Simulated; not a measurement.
Mulliken charges of C2H3F2Ga, SMILES `C=[CH][Ga]([F])[F]` from ωB97M-V/def2-TZVPP (PBE0-D4/def2-TZVP geometry).

```json
{"atom": "C1", "x (Å)": "0.334", "y (Å)": "-0.352", "z (Å)": "1.343", "charge (e)": "-0.170"}
{"atom": "C2", "x (Å)": "-0.131", "y (Å)": "-0.698", "z (Å)": "0.145", "charge (e)": "-0.271"}
{"atom": "Ga3", "x (Å)": "-0.246", "y (Å)": "0.602", "z (Å)": "-1.264", "charge (e)": "0.829"}
{"atom": "F4", "x (Å)": "-0.824", "y (Å)": "0.319", "z (Å)": "-2.884", "charge (e)": "-0.374"}
{"atom": "F5", "x (Å)": "0.245", "y (Å)": "2.261", "z (Å)": "-1.026", "charge (e)": "-0.381"}
{"atom": "H6", "x (Å)": "0.661", "y (Å)": "0.659", "z (Å)": "1.568", "charge (e)": "0.118"}
{"atom": "H7", "x (Å)": "0.409", "y (Å)": "-1.071", "z (Å)": "2.155", "charge (e)": "0.118"}
{"atom": "H8", "x (Å)": "-0.448", "y (Å)": "-1.720", "z (Å)": "-0.038", "charge (e)": "0.130"}
```

Question: By hand: the dipole of these point charges (1 e Å = 4.8032 D).

Answer: Σ q r = (0.058, -0.505, 0.588) e Å, of length 0.777 e Å = 3.73 D.

Question: How does the dipole of the full density compare? (Estimate.)

Answer: the program gave: (0.063, -0.478, 0.584) e Å, 3.64 D; the point charges give 1.02 times that, at 1° from its direction.

Point charges leave out the atoms' own dipoles, such as those of lone pairs, and Mulliken's split depends on the basis, so the close match here is no proof of good charges.

Wall times of runs on this molecule (8 atoms): PBE0-D4/def2-TZVPP single point, 1.3 s; B97M-V/def2-TZVPP single point, 2.7 s; wB97M-V/def2-TZVPP single point, 4.2 s; PBE0-D4/def2-TZVP relaxation, 14 s; PBE0-D4/def2-TZVP vibrational analysis, 58 s. They ran on 4 threads of Intel Xeon 6975P-C. The hosts were shared, so the times are rough. The program was a development build.
